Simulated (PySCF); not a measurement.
PySCF input for Al(F)(Cl)(OMe) (CH3AlClFO), SMILES C[O][Al]([F])[Cl], PBE/def2-TZVP. Coordinates come from a B3LYP-D3(BJ)/def2-SVP optimisation. The structure was generated by enumeration; whether it is a known compound was not checked. One conformer was computed; it need not be the lowest.

```python
import numpy as np
from pyscf import gto, scf, dft, lo
from pyscf.data import radii
from pyscf.prop.polarizability import rks as pol

mol = gto.M(
    atom='''
    Al    0.27916311   -0.11111079    0.00000000
    F     1.93529719   -0.03792034   -0.00000000
    Cl   -0.64037243   -1.97789924    0.00000000
    O    -0.65991676    1.27403067   -0.00000000
    C    -0.54869679    2.66993421    0.00000000
    H    -1.04538052    3.09210240   -0.89106992
    H     0.50181201    3.01395488    0.00000000
    H    -1.04538052    3.09210239    0.89106992
    ''',
    basis='def2-TZVP',
    charge=0,
    spin=0,
    symmetry=True,
    max_memory=1600,
    verbose=4,
)
mf = dft.RKS(mol, xc='pbe').density_fit(auxbasis='def2-universal-jkfit')
mf.grids.level = 3
mf.conv_tol = 1e-10
mf.max_cycle = 100
mf.kernel()
mf.analyze()

# [left out here: the lines that compute and print the populations, bond orders and multipoles]
```

Log of the run:

```
[...]
MO #106 (A' #72), energy= 1.98845380910821 occ= 0
MO #107 (A" #35), energy= 2.00153694822575 occ= 0
MO #108 (A' #73), energy= 2.01954319937688 occ= 0
MO #109 (A' #74), energy= 2.04670725382336 occ= 0
MO #110 (A' #75), energy= 2.08171970579224 occ= 0
MO #111 (A" #36), energy= 2.08881317862356 occ= 0
MO #112 (A' #76), energy= 2.10976075684996 occ= 0
MO #113 (A" #37), energy= 2.14970457122389 occ= 0
MO #114 (A' #77), energy= 2.16020123296383 occ= 0
MO #115 (A' #78), energy= 2.18154293546302 occ= 0
MO #116 (A" #38), energy= 2.21822526435927 occ= 0
MO #117 (A' #79), energy= 2.22080344507346 occ= 0
MO #118 (A' #80), energy= 2.24195882394831 occ= 0
MO #119 (A" #39), energy= 2.27427512998866 occ= 0
MO #120 (A" #40), energy= 2.30828973179066 occ= 0
MO #121 (A' #81), energy= 2.32216503733496 occ= 0
MO #122 (A' #82), energy= 2.37009649852763 occ= 0
MO #123 (A" #41), energy= 2.3923231225576 occ= 0
MO #124 (A' #83), energy= 2.42198425155225 occ= 0
MO #125 (A" #42), energy= 2.46045781994498 occ= 0
MO #126 (A' #84), energy= 2.48935607932842 occ= 0
MO #127 (A' #85), energy= 2.55678843788382 occ= 0
MO #128 (A' #86), energy= 2.60120589384241 occ= 0
MO #129 (A' #87), energy= 2.70633495109395 occ= 0
MO #130 (A" #43), energy= 2.71686222494047 occ= 0
MO #131 (A' #88), energy= 2.75816332089796 occ= 0
MO #132 (A' #89), energy= 2.93008456752586 occ= 0
MO #133 (A" #44), energy= 2.9671608365868 occ= 0
MO #134 (A' #90), energy= 3.00994459701754 occ= 0
MO #135 (A' #91), energy= 3.09387626663381 occ= 0
MO #136 (A" #45), energy= 3.17012631669577 occ= 0
MO #137 (A" #46), energy= 3.1931386021463 occ= 0
MO #138 (A' #92), energy= 3.2588852081357 occ= 0
MO #139 (A" #47), energy= 3.29116986386457 occ= 0
MO #140 (A' #93), energy= 3.39198247553758 occ= 0
MO #141 (A' #94), energy= 3.43540868970206 occ= 0
MO #142 (A' #95), energy= 3.44542334728907 occ= 0
MO #143 (A" #48), energy= 3.45891745717612 occ= 0
MO #144 (A' #96), energy= 3.50285373127418 occ= 0
MO #145 (A' #97), energy= 3.56167049217486 occ= 0
MO #146 (A' #98), energy= 3.90043162430412 occ= 0
MO #147 (A' #99), energy= 4.05105655733 occ= 0
MO #148 (A" #49), energy= 4.0720705016428 occ= 0
MO #149 (A' #100), energy= 4.21125356277292 occ= 0
MO #150 (A' #101), energy= 4.39346365429825 occ= 0
MO #151 (A" #50), energy= 5.02694241904167 occ= 0
MO #152 (A' #102), energy= 5.03813090169642 occ= 0
MO #153 (A' #103), energy= 5.22295285391636 occ= 0
MO #154 (A" #51), energy= 5.22701845125864 occ= 0
MO #155 (A" #52), energy= 5.64778097462125 occ= 0
MO #156 (A' #104), energy= 5.71556326718712 occ= 0
MO #157 (A' #105), energy= 5.95134896929679 occ= 0
MO #158 (A" #53), energy= 6.30637311775947 occ= 0
MO #159 (A' #106), energy= 6.40208932198544 occ= 0
MO #160 (A" #54), energy= 6.64143344159351 occ= 0
MO #161 (A' #107), energy= 6.72466956998118 occ= 0
MO #162 (A' #108), energy= 6.72872550815785 occ= 0
MO #163 (A" #55), energy= 6.73493269815347 occ= 0
MO #164 (A' #109), energy= 6.74505742783047 occ= 0
MO #165 (A" #56), energy= 6.74647173528705 occ= 0
MO #166 (A" #57), energy= 6.75391738697882 occ= 0
MO #167 (A' #110), energy= 6.7553884561429 occ= 0
MO #168 (A' #111), energy= 6.79265861567206 occ= 0
MO #169 (A' #112), energy= 6.99834725969263 occ= 0
MO #170 (A' #113), energy= 7.69950279337672 occ= 0
MO #171 (A" #58), energy= 8.1702964967269 occ= 0
MO #172 (A' #114), energy= 8.20497837188322 occ= 0
MO #173 (A" #59), energy= 8.35473202960457 occ= 0
MO #174 (A' #115), energy= 8.48369025767269 occ= 0
MO #175 (A' #116), energy= 8.51308478446443 occ= 0
MO #176 (A" #60), energy= 8.98999768767215 occ= 0
MO #177 (A' #117), energy= 9.38881554558031 occ= 0
MO #178 (A' #118), energy= 9.61473458004519 occ= 0
MO #179 (A" #61), energy= 10.5294613892812 occ= 0
MO #180 (A' #119), energy= 10.5830279994055 occ= 0
MO #181 (A' #120), energy= 10.8142654847766 occ= 0
MO #182 (A' #121), energy= 22.0552433403906 occ= 0
MO #183 (A' #122), energy= 24.6129509536923 occ= 0
MO #184 (A' #123), energy= 43.4029059666433 occ= 0
MO #185 (A' #124), energy= 56.3759305503284 occ= 0
 ** Mulliken pop on meta-lowdin orthogonal AOs  **
 ** Mulliken pop  **
pop of  0 Al 1s           1.99996
pop of  0 Al 2s           1.99920
pop of  0 Al 3s           0.55847
pop of  0 Al 4s           0.01038
pop of  0 Al 5s           0.00025
pop of  0 Al 2px          1.99977
pop of  0 Al 2py          1.99975
pop of  0 Al 2pz          1.99971
pop of  0 Al 3px          0.37613
pop of  0 Al 3py          0.43882
pop of  0 Al 3pz          0.33827
pop of  0 Al 4px          0.01241
pop of  0 Al 4py          0.01178
pop of  0 Al 4pz          0.00329
pop of  0 Al 5px          0.00049
pop of  0 Al 5py          0.00071
pop of  0 Al 5pz          0.00035
pop of  0 Al 6px          0.00086
pop of  0 Al 6py          0.00054
pop of  0 Al 6pz          0.00009
pop of  0 Al 3dxy         0.01108
pop of  0 Al 3dyz         0.01393
pop of  0 Al 3dz^2        0.00219
pop of  0 Al 3dxz         0.01511
pop of  0 Al 3dx2-y2      0.01031
pop of  0 Al 4dxy         0.00268
pop of  0 Al 4dyz         0.00071
pop of  0 Al 4dz^2        0.00056
pop of  0 Al 4dxz         0.00064
pop of  0 Al 4dx2-y2      0.00423
pop of  0 Al 4f-3         0.00207
pop of  0 Al 4f-2         0.00020
pop of  0 Al 4f-1         0.00067
pop of  0 Al 4f+0         0.00119
pop of  0 Al 4f+1         0.00037
pop of  0 Al 4f+2         0.00039
pop of  0 Al 4f+3         0.00129
pop of  1 F 1s            1.99995
pop of  1 F 2s            1.83913
pop of  1 F 3s            0.00201
pop of  1 F 4s            0.00025
pop of  1 F 5s            0.00004
pop of  1 F 2px           1.84446
pop of  1 F 2py           1.91455
pop of  1 F 2pz           1.89638
pop of  1 F 3px           0.00078
pop of  1 F 3py           0.00149
pop of  1 F 3pz           0.00190
pop of  1 F 4px           0.00096
pop of  1 F 4py           0.00012
pop of  1 F 4pz           0.00008
pop of  1 F 3dxy          0.00142
pop of  1 F 3dyz          0.00001
pop of  1 F 3dz^2         0.00088
pop of  1 F 3dxz          0.00159
pop of  1 F 3dx2-y2       0.00284
pop of  1 F 4dxy          0.00023
pop of  1 F 4dyz          0.00000
pop of  1 F 4dz^2         0.00017
pop of  1 F 4dxz          0.00028
pop of  1 F 4dx2-y2       0.00057
pop of  1 F 4f-3          0.00004
pop of  1 F 4f-2          0.00000
pop of  1 F 4f-1          0.00000
pop of  1 F 4f+0          0.00001
pop of  1 F 4f+1          0.00003
pop of  1 F 4f+2          0.00003
pop of  1 F 4f+3          0.00006
pop of  2 Cl 1s           1.99999
pop of  2 Cl 2s           1.99963
pop of  2 Cl 3s           1.82737
pop of  2 Cl 4s           0.00104
pop of  2 Cl 5s           0.00021
pop of  2 Cl 2px          1.99989
pop of  2 Cl 2py          1.99988
pop of  2 Cl 2pz          1.99989
pop of  2 Cl 3px          1.85900
pop of  2 Cl 3py          1.70252
pop of  2 Cl 3pz          1.88150
pop of  2 Cl 4px          0.00054
pop of  2 Cl 4py          0.00095
pop of  2 Cl 4pz          0.00068
pop of  2 Cl 5px          0.00024
pop of  2 Cl 5py          0.00053
pop of  2 Cl 5pz          0.00014
pop of  2 Cl 6px          0.00005
pop of  2 Cl 6py          0.00008
pop of  2 Cl 6pz          0.00007
pop of  2 Cl 3dxy         0.00651
pop of  2 Cl 3dyz         0.00318
pop of  2 Cl 3dz^2        0.00242
pop of  2 Cl 3dxz         0.00084
pop of  2 Cl 3dx2-y2      0.00529
pop of  2 Cl 4dxy         0.00051
pop of  2 Cl 4dyz         0.00035
pop of  2 Cl 4dz^2        0.00016
pop of  2 Cl 4dxz         0.00012
pop of  2 Cl 4dx2-y2      0.00046
pop of  2 Cl 4f-3         0.00029
pop of  2 Cl 4f-2         0.00014
pop of  2 Cl 4f-1         0.00022
pop of  2 Cl 4f+0         0.00010
pop of  2 Cl 4f+1         0.00006
pop of  2 Cl 4f+2         0.00008
pop of  2 Cl 4f+3         0.00059
pop of  3 O 1s            1.99993
pop of  3 O 2s            1.58550
pop of  3 O 3s            0.00260
pop of  3 O 4s            0.00057
pop of  3 O 5s            0.00009
pop of  3 O 2px           1.81921
pop of  3 O 2py           1.36612
pop of  3 O 2pz           1.79932
pop of  3 O 3px           0.00448
pop of  3 O 3py           0.00218
pop of  3 O 3pz           0.00512
pop of  3 O 4px           0.00074
pop of  3 O 4py           0.00065
pop of  3 O 4pz           0.00031
pop of  3 O 3dxy          0.00200
pop of  3 O 3dyz          0.00024
pop of  3 O 3dz^2         0.00124
pop of  3 O 3dxz          0.00121
pop of  3 O 3dx2-y2       0.00181
pop of  3 O 4dxy          0.00032
pop of  3 O 4dyz          0.00009
pop of  3 O 4dz^2         0.00017
pop of  3 O 4dxz          0.00018
pop of  3 O 4dx2-y2       0.00014
pop of  3 O 4f-3          0.00034
pop of  3 O 4f-2          0.00004
pop of  3 O 4f-1          0.00023
pop of  3 O 4f+0          0.00014
pop of  3 O 4f+1          0.00005
pop of  3 O 4f+2          0.00011
pop of  3 O 4f+3          0.00031
pop of  4 C 1s            1.99985
pop of  4 C 2s            1.01435
pop of  4 C 3s            0.00303
pop of  4 C 4s            0.00122
pop of  4 C 5s            0.00010
pop of  4 C 2px           1.14221
pop of  4 C 2py           0.78273
pop of  4 C 2pz           1.14998
pop of  4 C 3px           0.00327
pop of  4 C 3py           0.00549
pop of  4 C 3pz           0.00275
pop of  4 C 4px           0.00027
pop of  4 C 4py           0.00080
pop of  4 C 4pz           0.00017
pop of  4 C 3dxy          0.00270
pop of  4 C 3dyz          0.00279
pop of  4 C 3dz^2         0.00134
pop of  4 C 3dxz          0.00074
pop of  4 C 3dx2-y2       0.00191
pop of  4 C 4dxy          0.00011
pop of  4 C 4dyz          0.00002
pop of  4 C 4dz^2         0.00016
pop of  4 C 4dxz          0.00011
pop of  4 C 4dx2-y2       0.00008
pop of  4 C 4f-3          0.00058
pop of  4 C 4f-2          0.00008
pop of  4 C 4f-1          0.00047
pop of  4 C 4f+0          0.00001
pop of  4 C 4f+1          0.00081
pop of  4 C 4f+2          0.00002
pop of  4 C 4f+3          0.00015
pop of  5 H 1s            0.87527
pop of  5 H 2s            0.00437
pop of  5 H 3s            0.00268
pop of  5 H 2px           0.00024
pop of  5 H 2py           0.00020
pop of  5 H 2pz           0.00051
pop of  6 H 1s            0.88722
pop of  6 H 2s            0.00418
pop of  6 H 3s            0.00262
pop of  6 H 2px           0.00072
pop of  6 H 2py           0.00024
pop of  6 H 2pz           0.00010
pop of  7 H 1s            0.87527
pop of  7 H 2s            0.00437
pop of  7 H 3s            0.00268
pop of  7 H 2px           0.00024
pop of  7 H 2py           0.00020
pop of  7 H 2pz           0.00051
 [note: PySCF takes these on meta-Lowdin orbitals]
 ** Mulliken atomic charges  **
charge of    0Al =      1.18115
charge of    1F =     -0.51026
charge of    2Cl =     -0.29553
charge of    3O =     -0.59544
charge of    4C =     -0.11829
charge of    5H =      0.11673
charge of    6H =      0.10491
charge of    7H =      0.11673
Dipole moment(X, Y, Z, Debye): -0.48573,  1.78120, -0.00000
Mulliken charges [ 0.6062 -0.298  -0.2119 -0.2496 -0.2113  0.1219  0.1209  0.1219] spin [0. 0. 0. 0. 0. 0. 0. 0.]
lowdin charges [-0.4122  0.0008  0.3361  0.1087 -0.3621  0.11    0.1087  0.11  ] spin [0. 0. 0. 0. 0. 0. 0. 0.]
meta_lowdin charges [ 1.1812 -0.5103 -0.2955 -0.5954 -0.1183  0.1167  0.1049  0.1167] spin [0. 0. 0. 0. 0. 0. 0. 0.]
IAO charges [ 1.2936 -0.5466 -0.3302 -0.637  -0.2005  0.1449  0.131   0.1449] spin [0. 0. 0. 0. 0. 0. 0. 0.]
bond order Al1-F2: Mayer 1.156, Wiberg (Lowdin) 1.737
bond order Al1-Cl3: Mayer 1.253, Wiberg (Lowdin) 2.059
bond order Al1-O4: Mayer 1.324, Wiberg (Lowdin) 1.637
bond order Al1-C5: Mayer 0.051, Wiberg (Lowdin) 0.202
bond order O4-C5: Mayer 0.970, Wiberg (Lowdin) 1.541
bond order C5-H6: Mayer 0.962, Wiberg (Lowdin) 0.938
bond order C5-H7: Mayer 0.959, Wiberg (Lowdin) 0.933
bond order C5-H8: Mayer 0.962, Wiberg (Lowdin) 0.938
dipole / D [-0.4857  1.7812 -0.    ] traceless quadrupole (Buckingham) / D A [[-8.1234 -0.7983  0.    ]
 [-0.7983  3.298  -0.    ]
 [ 0.     -0.      4.8254]]
ESP charges [ 0.9658 -0.3899 -0.2773 -0.5165  0.0988  0.0421  0.0348  0.0421]
Isotropic polarizability 50.9115790715
Polarizability anisotropy 20.7207425355
```

The run converged.
